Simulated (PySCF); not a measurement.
# Static response to an electric field

Compound: C11H20.
Structure used (PBE0-D3(BJ)/def2-SVP), in Å, numbered top down from 1:
```xyz
31
C11H20 angstrom
C      3.332    0.248    1.412
C      1.845   -0.050    1.291
C      1.301    0.141   -0.118
C      1.852   -0.851   -1.153
C      0.807   -0.905   -2.287
C     -0.350   -0.010   -1.823
C     -0.228    0.047   -0.291
C     -0.890   -1.181    0.357
C     -2.392   -0.859    0.367
C     -2.489    0.684    0.316
C     -1.040    1.184    0.331
H      3.932   -0.420    0.776
H      3.685    0.123    2.447
H      3.557    1.283    1.106
H      1.653   -1.086    1.619
H      1.287    0.599    1.989
H      1.576    1.163   -0.444
H      1.966   -1.842   -0.682
H      2.852   -0.563   -1.513
H      0.466   -1.939   -2.451
H      1.217   -0.563   -3.249
H     -0.226    1.010   -2.222
H     -1.333   -0.368   -2.167
H     -0.656   -2.126   -0.159
H     -0.525   -1.285    1.392
H     -2.888   -1.280    1.254
H     -2.895   -1.306   -0.504
H     -3.078    1.098    1.149
H     -2.993    1.007   -0.608
H     -0.704    1.341    1.370
H     -0.902    2.139   -0.200
```

Level: B3LYP/def2-SVPD (PySCF), static field, nuclei fixed, core orbitals frozen in the response. The polarisability tensor in these axes (au):

```
x   138.64  -1.05   1.14
y    -1.05 113.60   3.38
z     1.14   3.38 122.06
```

Q: Give the principal values, the mean and the anisotropy Δα = √{½[(α1 − α2)² + (α2 − α3)² + (α1 − α3)²]}.

A: Principal values 112.35, 123.21 and 138.74 au; mean 124.77 au = 18.49 Å³ = 20.57 × 10⁻⁴⁰ C²·m²/J; Δα = 22.98 au (18 % of the mean).

Q: What is the dipole moment?

A: 0.02 D at this geometry.

Q: What depolarisation ratio follows for Rayleigh scattering of linearly polarised light, taking the static tensor?

A: ρ = 3Δα²/(45ᾱ² + 4Δα²) = 1584.0/(700490 + 2112.0) = 0.00225.

Q: Refractivity n − 1 of an ideal gas of it at 500 K and 1 atm, from the electronic α?

A: N = p/kT = 1.4678 × 10¹⁹ cm⁻³, so n − 1 = 2π × N × 18.49 × 10⁻²⁴ cm³ = 1705 × 10⁻⁶ at long wavelengths.

Q: What molar refraction does this α imply?

A: Lorentz–Lorenz: R = (4π/3)N_A α = 2.5225 cm³/(mol·Å³) × 18.49 Å³ = 46.6 cm³/mol, in the limit of long wavelengths.

Q: Find the Langevin capture rate constant for H3O+ (19.018 u) meeting this molecule (152.157 u), k = 2.342 × 10⁻⁹ cm³/s × √(α in Å³ / reduced mass in u).

A: The reduced mass is 16.91 u, so k = 2.45 × 10⁻⁹ cm³/s.

Q: Directions of the eigenvectors, and the extent of the frame along each?

A: Largest value along (1.00, -0.03, 0.06), where the nuclei span 7.04 Å; middle along (-0.05, 0.34, 0.94), 5.47 Å; least along (0.05, 0.94, -0.33), 4.02 Å. The response follows the extents in order.

Isolated species at its PBE0-D3(BJ)/def2-SVP geometry (one conformer only).

Cost: the TDDFT B3LYP/def2-SVPD run behind this (31 atoms in its input) took 84 s of wall time on 2 threads of Intel Xeon 6975P-C, with a peak memory of 2.1 GiB. The host was shared with other jobs.
